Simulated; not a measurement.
Starting geometry of a relaxation: Au2H2, start arrangement: two intended bridges, planar ring.

```xyz
4

Au     0.0000     0.0000    -1.2525
Au     0.0000     0.0000     1.2525
H      1.2978     0.0000     0.0000
H     -1.2978     0.0000     0.0000
```
Charge 0, spin multiplicity 1.

Level of theory: PBE/def2-TZVP with def2 ECPs, restricted.

After 25 energy evaluations the energy has fallen by 42.2 kcal/mol and it ends as a complex of AuH + AuH (closest contact H3···H4 1.3 Å). Against the start: No longer counted as bonds: Au1–Au2 (2.50 → 4.47 Å), Au1–H3 (1.80 → 2.89 Å), Au2–H4 (1.80 → 2.89 Å). The end point (D∞h): minimum of the loosely bound pieces.

Final geometry:
```xyz
4

Au    -0.5344     0.0000    -2.1695
Au     0.5344     0.0000     2.1695
H      0.1601     0.0000     0.6393
H     -0.1601     0.0000    -0.6393
```

Another start of this set ends 23.3 kcal/mol lower at this level (planar, 4 bonds (1 Au with 1 neighbour, 1 Au with 3 neighbours, 2 H with 2 neighbours); C2v). Spin–orbit coupling is left out, which matters for heavy atoms. Distances between the pieces and their soft modes are only loosely converged. Bonds are judged by distance (1.2 times the sum of covalent radii, 1.32 for bridging hydrogen, 1.5 where pieces are held stiffly; atoms across a flat four-ring of two O, N, S or halogen bridges, and doubly bridged s-block atoms, are not joined).
